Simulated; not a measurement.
Consider the formal exchange of groups at the Se–Al bond: `C[CH2][AlH][SeH]` + `NC[SiH3]` → `NC([SiH3])[SeH]` + `C[CH2][AlH2]`.

Calculated with an electronic-structure code (gas phase, PBE0-D4/def2-TZVP geometries, no zero-point term in ΔE). CBS: MP2 limit from def2 TZ/QZ plus the TZ coupled-cluster correction, frozen cores. Functionals use def2-TZVPP. For Se outer-core shells are correlated without core-valence functions, which leaves a few kJ/mol of doubt a bond. Scalar relativity is left out up to krypton. One conformer a species, not always the lowest.

Task: Is it downhill or uphill in electronic energy at CCSD(T)/CBS, and by how much? (Best estimate.)

Result: Computed: Uphill: ΔE = +180.5 kJ/mol.

Task: What do these levels give: PBE0-D4, PBE, SCS-MP2/def2-TZVPP, CCSD/def2-TZVPP, HF/def2-QZVPP, MP2/CBS(def2)? (An estimate is asked.)

Result: Computed: PBE0-D4 181.1, PBE 177.0, SCS-MP2/def2-TZVPP 176.2, CCSD/def2-TZVPP 180.3, HF/def2-QZVPP 190.4, MP2/CBS(def2) 181.8 kJ/mol.

Largest T1 diagnostic among the species: 0.010.

From PBE to PBE0 (25 % exact exchange), in def2-TZVPP and without D4, ΔE moves by +6.5 kJ/mol. In def2-TZVPP, CCSD(T) changes the Hartree–Fock value by −13.3 kJ/mol (the triples alone add −2.6 kJ/mol) and MP2 changes it by −11.9 kJ/mol. The D4 term adds −5.3 kJ/mol with B3LYP and −2.4 kJ/mol with PBE0; it sums over pairs of atoms, weighted by their polarisabilities, and B3LYP, whose exchange is more repulsive, gets the larger term.

B3LYP here is the variant with VWN-RPA as its local correlation; programs differ in this.

Wall times of runs on species here (10 to 11 atoms): PBE0-D4/def2-TZVPP single point (4 runs), 1.5 to 3.6 s each; MP2/def2-QZVPP single point (4 runs), 12 to 30 s each; PBE0-D4/def2-TZVP vibrational analysis (3 runs), 58 s to 1.9 min each; CCSD(T)/def2-TZVPP single point (4 runs), 18 s to 3 min each. They ran on 2 to 4 threads of Arm Neoverse V1 or Arm Neoverse V2 (where recorded). Some hosts were shared, so the times are rough. The program was a development build.
